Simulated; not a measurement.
Reactions of C₉H₁₇NOZr (`C[O][Zr]1234([CH3])([N](C)C)[CH]5[CH]1[CH]2[CH]3[CH]54`).

Gas-phase electronic energies from the program, PBE0-D4/def2-TZVP geometries. CCSD(T)/CBS adds triple-zeta CCSD(T) − MP2 to the extrapolated MP2 energy (def2 sets, frozen cores). This one scheme is used for every species. Elements past krypton have def2 core potentials. For Zr outer-core shells are correlated without core-valence functions, which leaves a few kJ/mol of doubt a bond. One conformer a species, not always the lowest. Close contacts that the SMILES don't draw, and that count in the energies: H···Zr 2.69 Å in `C[O][Zr]1234([CH3])([N](C)C)[C@H]5[C@@H]1[C@@H]2[C@@H]3[C@H]54`; H···Zr 2.55 Å in `C[N](C)[Zr]1234([CH3])([Cl])[C@H]5[C@@H]1[C@@H]2[C@@H]3[C@H]54`; H···Zr 2.67 Å in `C[O][Zr]1234([N](C)C)([N](C)C)[C@H]5[C@@H]1[C@@H]2[C@@H]3[C@H]54`.

| reaction | HF/CBS(def2) (kJ/mol) | MP2/CBS(def2) (kJ/mol) |
| --- | --- | --- |
| `C[O][Zr]1234([CH3])([N](C)C)[C@H]5[C@@H]1[C@@H]2[C@@H]3[C@H]54` + NH₃ → `C[O][Zr]1234([NH2])([N](C)C)[C@H]5[C@@H]1[C@@H]2[C@@H]3[C@H]54` + CH₄ | -108 | -93 |
| `C[O][Zr]1234([CH3])([N](C)C)[C@H]5[C@@H]1[C@@H]2[C@@H]3[C@H]54` + HCl → `C[N](C)[Zr]1234([CH3])([Cl])[C@H]5[C@@H]1[C@@H]2[C@@H]3[C@H]54` + CH₃OH | -50 | -53 |
| `C[O][Zr]1234([CH3])([N](C)C)[C@H]5[C@@H]1[C@@H]2[C@@H]3[C@H]54` + H₂O → `C[O][Zr]1234([OH])([N](C)C)[C@H]5[C@@H]1[C@@H]2[C@@H]3[C@H]54` + CH₄ | -178 | -151 |
| `C[O][Zr]1234([CH3])([N](C)C)[C@H]5[C@@H]1[C@@H]2[C@@H]3[C@H]54` + HCl → `C[O][Zr]1234([Cl])([N](C)C)[C@H]5[C@@H]1[C@@H]2[C@@H]3[C@H]54` + CH₄ | -243 | -225 |
| `C[O][Zr]1234([CH3])([N](C)C)[C@H]5[C@@H]1[C@@H]2[C@@H]3[C@H]54` + H–F → `C[O][Zr]1234([F])([N](C)C)[C@H]5[C@@H]1[C@@H]2[C@@H]3[C@H]54` + CH₄ | -247 | -204 |
| `C[O][Zr]1234([CH3])([N](C)C)[C@H]5[C@@H]1[C@@H]2[C@@H]3[C@H]54` + CH₄ → `C[N](C)[Zr]1234([CH3])([CH3])[C@H]5[C@@H]1[C@@H]2[C@@H]3[C@H]54` + CH₃OH | 204 | 208 |
| `C[O][Zr]1234([CH3])([N](C)C)[C@H]5[C@@H]1[C@@H]2[C@@H]3[C@H]54` + `CNC` → `C[O][Zr]1234([N](C)C)([N](C)C)[C@H]5[C@@H]1[C@@H]2[C@@H]3[C@H]54` + CH₄ | -83 | -110 |

Q: Give the CCSD(T)/CBS values in the same order. (Estimate.)

A: Computed: -94, -45, -152, -219, -210, 205, -104 kJ/mol.

Largest T1 diagnostic: 0.015, for `C[O][Zr]1234([F])([N](C)C)[C@H]5[C@@H]1[C@@H]2[C@@H]3[C@H]54`.

Wall-clock times of runs on species here (2 to 34 atoms): PBE0-D4/def2-TZVP vibrational analysis (7 runs), 0.8 to 67 s each on 2 threads; PBE0-D4/def2-TZVP relaxation (15 runs), 0.65 s to 3.5 min each on 2 to 11 threads, plus one NVIDIA H100 GPU for 8 of the runs. The processor was AMD EPYC 7R13 (where recorded). Some hosts and some GPUs were shared with other jobs. The program was a development build.
